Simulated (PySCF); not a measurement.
Compounds:

A. SMILES C#Cc1nnc(C2CC2)o1
B. `CC(C)N(C)/N=C/C1CC1`
C. `InChI=1S/C7H6N2O/c8-7-3-5-1-2-9-4-6(5)10-7/h1-4H,8H2`

Spectrum 1. 13C{1H} NMR (computed): δ 133.3 (CH), 61.6 (CH), 37.2 (CH3), 21.4 (CH3), 19.9 (CH), 7.5 (CH2).

Spectrum 2. 13C{1H} NMR (computed): δ 165.8 (C), 153.6 (C), 148.7 (CH), 144.2 (C), 135.4 (CH), 116.7 (CH), 83.2 (CH).

Spectrum 3. 13C{1H} NMR (computed): δ 177.5 (C), 155.3 (C), 94.4 (CH), 74.7 (C), 14.7 (CH2), 10.3 (CH).

- σ from GIAO-PBE0/pcSseg-1
- GFN2-xTB geometry
- run in PySCF 2.14.0 with density-fitted response routines
- non-relativistic Hamiltonian, a single conformation, no solvent, rapidly exchanging positions averaged

Referencing at the same level of theory: 13C (σref 186.93) against TMS. Shifts are as computed. Against solution values, carbons near 30 ppm lie about +3 ppm off and those near 130 ppm about +5 ppm. Of 1211 compounds with measured shifts, 218 miss one by over three times the rms of a fit or turn the order of signals round; such compounds aren't used in these exercises.

**Question.** Match each spectrum to its structure.

**Answer.** 1–B, 2–C, 3–A.

- Spectrum 1 (B): 6 13C signals; δC 61.6 is an sp3 CH bonded to N; δC 37.2 is a methyl carbon bonded to N.
- Spectrum 2 (C): 7 13C signals; δC 165.8 is an aromatic carbon bearing nitrogen; δC 148.7 is an aromatic CH next to a ring nitrogen.
- Spectrum 3 (A): 6 13C signals; δC 94.4 is a terminal alkyne carbon; δC 74.7 is an alkyne carbon.

Cost: 3 timed runs behind this (PBE0/pcSseg-1 NMR shielding; inputs of 16 to 26 atoms) took 22 s to 2.8 min of wall time each, on one thread (processor not recorded).
